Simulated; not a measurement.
All-electron atom: a nucleus of charge 99.4 with 97 electrons in [Rn] 5f11. Method: scalar-relativistic Kohn-Sham, r2SCAN, spin-polarised, spherical densities, finite nucleus; open shells are filled with parallel spins first (spin-orbit coupling, left out, can overturn this in heavy ions); meta-GGA in the generalised Kohn-Sham scheme; Fermi nuclear charge, rms radius 5.85 fm (estimated from 0.836 A^(1/3) + 0.57 fm); computed with a radial shooting solver on a logarithmic mesh with Libxc functionals.

Normalised radial functions P(r) = r R(r), r in bohr:

```
   r/bohr * 5d down (the largest magnitude, 1.35, reaches the edge; | marks zero)
 0.001052                             *
 0.001403                             *
 0.001886                             *
 0.002516                             *
 0.003382                             *
 0.004547                             *
 0.006065                             *
 0.008155                             *
  0.01088                             *
  0.01462                             |*
  0.01966                             | *
  0.02622                             |  *
  0.03525                             |    *
  0.04702                             |       *
  0.06322                             |         *
  0.08499                             |          *
   0.1134                             |      *
   0.1524                          *  |
   0.2033                *            |
   0.2733               *             |
   0.3674                           * |
   0.4901                             |                *
   0.6589                             |                          *
   0.8788                             |                     *
    1.182                             |           *
    1.589                             |   *
    2.119                             |*
    2.849                             *
    3.799                             *
    5.108                             *
```

5d down: eigenvalue -155.37 eV, 2 radial nodes at r = 0.141, 0.377 bohr, <r> = 0.752 bohr, 90 % of the charge inside 1.09 bohr.

The run behind this took 0.32 s (wall time) on one thread (processor not recorded).
